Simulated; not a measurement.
The numbers below are computed, except where a source is named.
Species: Au+. Configuration: [Xe] 4f14 5d10. Code: a radial shooting solver on a logarithmic mesh with Libxc functionals. Model: Dirac Kohn-Sham, LDA (Slater exchange, Perdew-Wang correlation), spin-unpolarised, spherical densities, finite nucleus; Fermi nuclear charge, rms radius 5.4371 fm.

Spin-orbit splittings of the eigenvalues, e(l+1/2) - e(l-1/2), with zeta = 2 splitting/(2l+1) and mean radii in bohr:

shell	occ.	splitting (eV)	zeta (eV)	<r> j=l-1/2	<r> j=l+1/2
2p	6	1834	1222	0.05800	0.06655
3p	6	404.5	269.7	0.1737	0.1894
3d	10	87.02	34.81	0.1649	0.1697
4p	6	97.25	64.83	0.4095	0.4438
4d	10	18.12	7.246	0.4521	0.4634
4f	14	3.815	1.090	0.4953	0.5024
5p	6	16.65	11.10	1.003	1.103
5d	10	1.580	0.6320	1.537	1.607
6p	0	1.095	0.7297	3.302	3.661

Run time: the run behind this took 0.22 s of wall time on one thread (processor not recorded).
